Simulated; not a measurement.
Molecule: SO3, charge 0, multiplicity 1. SMILES: O=S(=O)=O

Atoms: O1, S2, O3, O4. Bonds: O1-S2, S2-O3, S2-O4.

Optimised bond lengths (Å) and angles (degrees) at several levels: SVWN5/def2-TZVP with the program; r2SCAN/def2-TZVP with the program; PBE0/def2-TZVP with the program.

```json
[
 {"coordinate": "O1-S2", "SVWN5/def2-TZVP": "1.429", "r2SCAN/def2-TZVP": "1.429", "PBE0/def2-TZVP": "1.419"},
 {"coordinate": "S2-O3", "SVWN5/def2-TZVP": "1.429", "r2SCAN/def2-TZVP": "1.429", "PBE0/def2-TZVP": "1.419"},
 {"coordinate": "O1-S2-O3", "SVWN5/def2-TZVP": "120.0", "r2SCAN/def2-TZVP": "120.0", "PBE0/def2-TZVP": "120.0"}
]
```
